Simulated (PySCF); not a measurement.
CH6GaN. Atoms are numbered in the order given.

```xyz
9

Ga     0.3420     0.0408     0.0000
H      1.8939     0.2787     0.0000
C     -0.5758    -1.7084     0.0000
H     -0.2853    -2.2940     0.8873
H     -1.6705    -1.5944     0.0000
H     -0.2853    -2.2940    -0.8873
N     -0.6839     1.5492     0.0000
H     -1.6989     1.5525     0.0000
H     -0.3130     2.4937     0.0000
```
Charge 0, spin multiplicity 1.

Geometry: B3LYP-D3(BJ)/def2-SVP. One conformer was computed; it need not be the lowest.

Method: B3LYP/def2-TZVPD in PySCF.

Mulliken values depend strongly on the basis, most of all with diffuse functions as here. Atomic charges (e):

| atom | IAO | meta-Löwdin | Mulliken |
|---|---|---|---|
| Ga1 | 0.71 | ___ | 0.31 |
| H2 | -0.16 | -0.09 | -0.17 |
| C3 | -0.72 | -0.56 | -0.89 |
| H4 | 0.15 | ___ | 0.23 |
| H5 | 0.14 | ___ | 0.26 |
| H6 | 0.15 | ___ | 0.23 |
| N7 | -0.80 | ___ | -0.35 |
| H8 | 0.26 | 0.22 | 0.20 |
| H9 | 0.26 | 0.22 | 0.19 |

Question: Fill in the missing entries. (An estimate is asked for; the answer gives what the named calculation found.)

Answer: 
- Ga1, meta-Löwdin: 0.50
- H4, meta-Löwdin: 0.12
- H5, meta-Löwdin: 0.12
- H6, meta-Löwdin: 0.12
- N7, meta-Löwdin: -0.65
